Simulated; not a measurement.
# Which is lower?

The two ends of one reaction step of C₂H₅BO₂, closed shell (PBE0-D4/def2-TZVP).

A:

```xyz
10
angstrom
B -1.7052 1.0262 -0.3146
C 1.2828 -0.9977 -0.0280
H -2.0874 1.1233 0.8108
H -2.3381 1.3671 -1.2672
O -0.4960 0.4563 -0.5874
C 0.4056 0.1301 0.4017
O 0.4658 0.7217 1.4331
H 2.0052 -1.2243 0.7516
H 1.7952 -0.7265 -0.9533
H 0.6720 -1.8763 -0.2468
```

B:

B1  (-1.151, -0.235, -0.460)
C2  (0.156, -1.072, -0.423)
H3  (-1.974, -0.347, 0.403)
H4  (-1.413, 0.447, -1.409)
O5  (-0.103, 1.916, 0.806)
C6  (1.010, 1.752, 1.083)
O7  (2.119, 1.589, 1.359)
H8  (0.499, -1.365, 0.572)
H9  (0.988, -0.672, -1.007)
H10  (-0.131, -2.013, -0.924)
(Å)

Basis: def2-TZVPP; cores frozen in the correlated methods. B3LYP uses VWN-RPA correlation.

Task: Which structure is lower at CCSD(T), and by how much? (An estimate is asked for; the value comes from the calculation.)

Result: Computed: A, by 0.742 eV (electronic energy, against the other). By their contacts, A is C₂H₅BO₂ ([BH2][O][C]([CH3])[O]) and B is a complex of CH₅B ([BH2][CH3]) + CO₂.

All methods give the same order:

| method | E(B) − E(A) (eV) |
| --- | --- |
| SPW92 | 1.114 |
| PBE-D4 | 0.680 |
| BLYP-D4 | 0.593 |
| r2SCAN-D4 | 0.701 |
| B97M-V | 0.620 |
| PBE0-D4 | 0.809 |
| B3LYP-D4 | 0.721 |
| r2SCAN0-D4 | 0.822 |
| BHLYP-D4 | 0.867 |
| CAM-B3LYP-D4 | 0.861 |
| wB97X-V | 0.816 |
| wB97M-V | 0.805 |
| B2PLYP | 0.674 |
| PBE-QIDH | 0.819 |
| RPA on PBE | 0.670 |
| HF | 0.718 |
| MP2 | 0.651 |
| CCSD | 0.777 |
| CCSD(T) | 0.742 |

The T1 diagnostic stays at or below 0.016.

Labels in which every atom is bracketed show which atoms are joined, not bond orders.

For scale, one of the runs: CCSD(T)/def2-TZVPP, 225 basis functions, launched by `dft run in.yaml --threads 4 --pin off --events-out ev --progress --plain --max-ram 9574MiB`. The run took 90 s on 4 CPU threads of an Intel Xeon (shared host), with 4 GiB of host memory at its peak.
